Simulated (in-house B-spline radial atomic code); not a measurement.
# Binding energies in Fm8+

NIST's tabulated ground configuration is [Rn] 5f6; each binding energy is the energy of the ion with one electron taken from that subshell, relaxed, less that of the parent. Computed with an all-electron radial atomic-structure program (B-spline basis): Dirac-Hartree-Fock, average of configuration, Fermi nucleus of rms radius 5.88517 fm. Energies include first-order Breit, QED and recoil terms.

| subshell | X-ray name | binding energy (eV) | -ε (eV) | relaxation (eV) |
| --- | --- | --- | --- | --- |
| 1s | K | 142065 | 143167.1 | 110.2 |
| 2s | L1 | 27733.4 | 27942.4 | 64.5 |
| 2p3/2 | L3 | 21015.5 | 21155.8 | 63.0 |
| 3s | M1 | 7366.3 | 7433.3 | 35.6 |
| 3p1/2 | M2 | 6936.4 | 7005.0 | 37.5 |
| 3p3/2 | M3 | 5566.5 | 5615.3 | 33.1 |
| 3d3/2 | M4 | 4905.7 | 4954.2 | 37.2 |
| 3d5/2 | M5 | 4645.4 | 4689.1 | 35.8 |
| 4s | N1 | 2109 | 2132.9 | 15.9 |
| 4p1/2 | N2 | 1909.5 | 1933.3 | 16.1 |
| 4p3/2 | N3 | 1534.2 | 1551.4 | 13.9 |
| 4d3/2 | N4 | 1221.3 | 1237.5 | 14.4 |
| 4d5/2 | N5 | 1154.6 | 1169.4 | 13.7 |
| 5s | O1 | 603.8 | 611.4 | 5.6 |
| 5p1/2 | O2 | 519 | 526.2 | 5.4 |
| 5p3/2 | O3 | 421.7 | 426.7 | 4.3 |
| 5d3/2 | O4 | 293.8 | 297.8 | 3.8 |
| 5d5/2 | O5 | 278.9 | 282.4 | 3.5 |
| 6s | P1 | 189 | 190.4 | 0.9 |
| 6p1/2 | P2 | 157.2 | 158.4 | 0.8 |
| 5f | - | 137.7 | 139.7 | 2.2 |
| 6p3/2 | P3 | 134.7 | 135.4 | 0.5 |

Relaxation = -ε minus the binding energy without Breit, QED and recoil terms.

Emission lines follow as differences of binding energies, with λ = 12398.42 eV·Å / E:

```json
{"line": "K-L3", "holes": "1s → 2p3/2", "energy (eV)": "121049.8", "wavelength (Å)": "0.10242"}
{"line": "K-M3", "holes": "1s → 3p3/2", "energy (eV)": "136498.8", "wavelength (Å)": "0.090832"}
{"line": "L3-M5", "holes": "2p3/2 → 3d5/2", "energy (eV)": "16370.1", "wavelength (Å)": "0.75738"}
{"line": "L1-M3", "holes": "2s → 3p3/2", "energy (eV)": "22166.9", "wavelength (Å)": "0.55932"}
{"line": "L3-M1", "holes": "2p3/2 → 3s", "energy (eV)": "13649.2", "wavelength (Å)": "0.90836"}
```

Q: What screening constant σ does Moseley's law, E = (3/4)·13.6057 eV·(Z - σ)², need for K-L3?

A: σ = -8.92.

Moseley's non-relativistic formula needs a falling, then negative, screening constant for heavy elements, because relativity binds the 1s electron more strongly than the formula allows.

Q: What does it cost to remove both a 5f and a 6p3/2 electron?

A: 290.34 eV, which is 17.93 eV more than the two single binding energies together.

Q: What does it cost to remove both a 3p3/2 and a 4s electron?

A: 7738.7 eV, which is 63.1 eV more than the two single binding energies together.

Q: What does it cost to remove both a 4s and a 4p3/2 electron?

A: 3687.5 eV, which is 44.26 eV more than the two single binding energies together.

Time and hardware: 39 timed runs behind this took 1.6 to 1.9 s of wall time each (median 1.6 s), on one thread (processor not recorded).
